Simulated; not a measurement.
Reactions of C2H8OSi2 (`O[SiH2]C=C[SiH3]`).

Calculated with an electronic-structure code (gas phase, PBE0-D4/def2-TZVP geometries, no zero-point term in ΔE). CCSD(T)/CBS adds triple-zeta CCSD(T) − MP2 to the extrapolated MP2 energy (def2 sets, frozen cores). This one scheme is used for every species, atoms too. Double bonds are as drawn, so ΔE can hold a change between cis and trans. Open shells (•) are unrestricted, without spin–orbit coupling. Spin–orbit coupling would lower the free atoms: a little for C, O, Si. Elements past krypton have def2 core potentials. For Br, Se, Sn outer-core shells are correlated without core-valence functions, so the limit isn't a true one: a few kJ/mol of doubt a bond, and 10 to 20 or more in all where bonds break to atoms. Scalar relativity is left out up to krypton. Each species was taken in one conformer, which may not be the lowest.

Question: Order these by ΔE at CCSD(T)/CBS, lowest first. (Estimate.)
A. `O[SiH2]/C=C/[SiH3]` + `C=N[SiH2]Br` → `C=N[SiH2][SiH2]O` + `[SiH3]/C=C/Br`
B. `O[SiH2]/C=C/[SiH3]` → 2 C• + 8 H• + O• + 2 Si•
C. `O[SiH2]/C=C/[SiH3]` → `O/C=C/[SiH3]` + `[SiH2]`
D. `O[SiH2]/C=C/[SiH3]` + `[NH2][Sn][OH]` → `[NH2][Sn][O][SiH3]` + `C=C[SiH2]O`
E. `O[SiH2]/C=C/[SiH3]` + `[SiH3][SeH]` → `O[SiH2][Se][SiH3]` + `C=C[SiH3]`
F. `O[SiH2]/C=C/[SiH3]` + HCl → `[SiH3]/C=C\[SiH2]Cl` + H₂O
G. `O[SiH2]/C=C/[SiH3]` → `O/C=C/[SiH2][SiH3]`
H. `O[SiH2]/C=C/[SiH3]` + `FBS` → `O[SiH2]SBF` + `C=C[SiH3]`

Answer: D (-1.15 eV), E (-0.76 eV), H (-0.64 eV), F (-0.01 eV), G (+1.48 eV), A (+1.62 eV), C (+3.88 eV), B (+48.78 eV).

Largest T1 diagnostic: 0.017, for `[NH2][Sn][OH]`.

Wall-clock times of runs on species here (2 to 13 atoms): PBE0-D4/def2-TZVP relaxation (17 runs), 0.65 to 84 s each; PBE0-D4/def2-TZVP vibrational analysis (13 runs), 0.8 s to 4 min each. They ran on 2 to 4 threads of various AMD EPYC, Arm Neoverse and Intel Xeon processors (where recorded). Some hosts were shared, and the program was a development build.
